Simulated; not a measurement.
Nudged elastic band run: H$_{7}$N$_{3}$Si

Input file:

```yaml
crystal:
  periodic: [false, false, false]
  atoms:
    - { symbol: "N", position_ang: [-1.259658, 0.945377, -0.087309] }
    - { symbol: Si, position_ang: [0.323372, 0.214329, 0.002596] }
    - { symbol: "N", position_ang: [0.400062, -0.336568, 1.655514] }
    - { symbol: "N", position_ang: [0.466197, -0.975682, -1.265766] }
    - { symbol: H, position_ang: [-1.53773, 1.32364, -0.98845] }
    - { symbol: H, position_ang: [-1.487438, 1.614593, 0.643741] }
    - { symbol: H, position_ang: [1.539254, 1.078845, -0.186022] }
    - { symbol: H, position_ang: [1.293615, -0.731266, 1.938972] }
    - { symbol: H, position_ang: [-0.339995, -0.975153, 1.939155] }
    - { symbol: H, position_ang: [1.031779, -0.733049, -2.072805] }
    - { symbol: H, position_ang: [-0.364158, -1.482067, -1.559125] }
basis:
  gaussian: { orbitals: cc-pVDZ }
hamiltonian:
  xc: pbe0
neb:
  order_check: false
  images: 3
  f_tol: 0.03
  max_iterations: 60
  initial_path: idpp
  climbing: true
  final_atoms:
    - { symbol: "N", position_ang: [-1.13563759, 1.21648324, 0.07591585] }
    - { symbol: Si, position_ang: [0.31372467, 0.2412058, 0.03015122] }
    - { symbol: "N", position_ang: [0.16604152, -0.77492813, 1.4345319] }
    - { symbol: "N", position_ang: [0.6706452, -0.8870588, -1.25577595] }
    - { symbol: H, position_ang: [-2.02674319, 0.72773502, 0.03587012] }
    - { symbol: H, position_ang: [-1.16378511, 2.01559473, -0.55139603] }
    - { symbol: H, position_ang: [1.42267342, 1.25256609, -0.06266546] }
    - { symbol: H, position_ang: [0.91498776, -1.44403647, 1.58657743] }
    - { symbol: H, position_ang: [-0.06145166, -0.30667787, 2.30673571] }
    - { symbol: H, position_ang: [0.98329209, -0.48660288, -2.13599965] }
    - { symbol: H, position_ang: [-0.01844711, -1.61128172, -1.44344414] }
```

Run as:

```bash
$ dft run input.yaml --threads 2 --pin off --max-ram 3072MiB --backend cpu --events-out ev --progress --plain --runs-dir out
```

Output, in part (warnings, iteration lines, the closing report on the highest movable image, with atoms numbered from 0):

```
NEB end point (image 0): max|allowed force component| = 7.697e-3 eV/Å (the criterion of neb.relax_end_points is 1.000e-2)
NEB end point (image 4): max|allowed force component| = 1.801e-3 eV/Å (the criterion of neb.relax_end_points is 1.000e-2)
NEB iter   1: max|band force component| = 5.979e-1 eV/Å  barrier→ = 0.1918 eV  barrier← = 0.2311 eV  Δτ_max = 0.1062 Å  (124 SCF iters)
NEB iter   2: max|band force component| = 3.624e-1 eV/Å  barrier→ = 0.1391 eV  barrier← = 0.1784 eV  CI = image 2  Δτ_max = 0.2000 Å  (84 SCF iters)
NEB iter   3: max|band force component| = 2.393e-1 eV/Å  barrier→ = 0.1052 eV  barrier← = 0.1445 eV  CI = image 2  Δτ_max = 0.0434 Å  (81 SCF iters)
NEB iter   4: max|band force component| = 9.922e-2 eV/Å  barrier→ = 0.0978 eV  barrier← = 0.1372 eV  CI = image 2  Δτ_max = 0.0635 Å  (84 SCF iters)
NEB iter   5: max|band force component| = 7.522e-2 eV/Å  barrier→ = 0.0945 eV  barrier← = 0.1338 eV  CI = image 2  Δτ_max = 0.0302 Å  (84 SCF iters)
NEB iter   6: max|band force component| = 6.753e-2 eV/Å  barrier→ = 0.0919 eV  barrier← = 0.1312 eV  CI = image 2  Δτ_max = 0.1237 Å  (78 SCF iters)
NEB iter   7: max|band force component| = 8.137e-2 eV/Å  barrier→ = 0.0830 eV  barrier← = 0.1223 eV  CI = image 2  Δτ_max = 0.0620 Å  (80 SCF iters)
NEB iter   8: max|band force component| = 9.241e-2 eV/Å  barrier→ = 0.0779 eV  barrier← = 0.1173 eV  CI = image 2  Δτ_max = 0.1235 Å  (85 SCF iters)
NEB iter   9: max|band force component| = 7.979e-2 eV/Å  barrier→ = 0.0692 eV  barrier← = 0.1086 eV  CI = image 2  Δτ_max = 0.1214 Å  (82 SCF iters)
NEB iter  10: max|band force component| = 8.700e-2 eV/Å  barrier→ = 0.0640 eV  barrier← = 0.1033 eV  CI = image 2  Δτ_max = 0.0493 Å  (81 SCF iters)
NEB iter  11: max|band force component| = 6.138e-2 eV/Å  barrier→ = 0.0629 eV  barrier← = 0.1023 eV  CI = image 2  Δτ_max = 0.0309 Å  (83 SCF iters)
NEB iter  12: max|band force component| = 2.934e-2 eV/Å  barrier→ = 0.0634 eV  barrier← = 0.1028 eV  CI = image 2  Δτ_max = 0.0608 Å  (83 SCF iters)
NEB iter  13: max|band force component| = 2.402e-1 eV/Å  barrier→ = 0.0617 eV  barrier← = 0.1010 eV  CI = image 2  Δτ_max = 0.0305 Å  (27 SCF iters)
NEB iter  14: max|band force component| = 5.384e-2 eV/Å  barrier→ = 0.0616 eV  barrier← = 0.1010 eV  CI = image 2  Δτ_max = 0.0609 Å  (82 SCF iters)
NEB iter  15: max|band force component| = 4.084e-2 eV/Å  barrier→ = 0.0624 eV  barrier← = 0.1018 eV  CI = image 2  Δτ_max = 0.0610 Å  (82 SCF iters)
NEB iter  16: max|band force component| = 7.216e-2 eV/Å  barrier→ = 0.0637 eV  barrier← = 0.1031 eV  CI = image 2  Δτ_max = 0.0305 Å  (81 SCF iters)
NEB iter  17: max|band force component| = 3.755e-2 eV/Å  barrier→ = 0.0643 eV  barrier← = 0.1037 eV  CI = image 2  Δτ_max = 0.0610 Å  (82 SCF iters)
NEB iter  18: max|band force component| = 3.229e-2 eV/Å  barrier→ = 0.0653 eV  barrier← = 0.1047 eV  CI = image 2  Δτ_max = 0.0610 Å  (82 SCF iters)
NEB iter  19: max|band force component| = 2.391e-2 eV/Å  barrier→ = 0.0660 eV  barrier← = 0.1053 eV  CI = image 2  Δτ_max = 0.0000 Å  (161 SCF iters)
Total energy: -12455.28833968 eV, -457.7234039856 hartree
Atom 0 at    -1.271136     0.960690     0.040421 Å, force     0.003647    -0.011484    -0.006070 eV/Å
Atom 1 at     0.306996     0.185652     0.081503 Å, force     0.001438     0.020043     0.001528 eV/Å
Atom 2 at     0.188826    -1.017999     1.334703 Å, force     0.003783     0.024144     0.004227 eV/Å
Atom 3 at     0.726584    -0.647604    -1.383598 Å, force    -0.010529    -0.013742     0.005383 eV/Å
Atom 4 at    -1.599930     1.165123    -0.900430 Å, force    -0.002674     0.003238     0.003242 eV/Å
Atom 5 at    -1.364796     1.810263     0.593452 Å, force    -0.001613    -0.004388    -0.001775 eV/Å
Atom 6 at     1.411789     1.191686     0.285428 Å, force     0.007312    -0.008884     0.003759 eV/Å
Atom 7 at     1.049067    -1.333845     1.772998 Å, force     0.001654    -0.004310    -0.002628 eV/Å
Atom 8 at    -0.511067    -0.828029     2.046425 Å, force    -0.003339    -0.008967    -0.006211 eV/Å
Atom 9 at     0.985269    -0.106100    -2.202414 Å, force    -0.000557     0.005341     0.004346 eV/Å
Atom 10 at     0.143696    -1.436838    -1.647986 Å, force     0.000878    -0.000991    -0.005800 eV/Å
Dipole moment:    -0.099368     0.208027    -0.077772 e Å
```

The forces met the threshold. The band force fell under the threshold earlier too, but the program's further tests of the path sent the band on. Another band between the same ends (5 images) ends at a top of the same energy, where a vibrational analysis finds 1 clearly imaginary mode. So few images can step over the top or miss a turn of the path.

Final band (atoms are numbered from 1 in the order of the input):

```csv
image,path coordinate (Å),energy (kJ/mol),dihedral H5–N1–Si2–N3 (°)
0,0.00,0.0,-179
1,0.67,2.7,-163
2,1.33,6.4,-140
3,2.21,2.2,-98
4,3.08,-3.8,-60
```

Run time: 88 s on 2 threads of AMD EPYC 7R13 Processor (Zen 3) (shared host), peak memory 0.23 GiB.
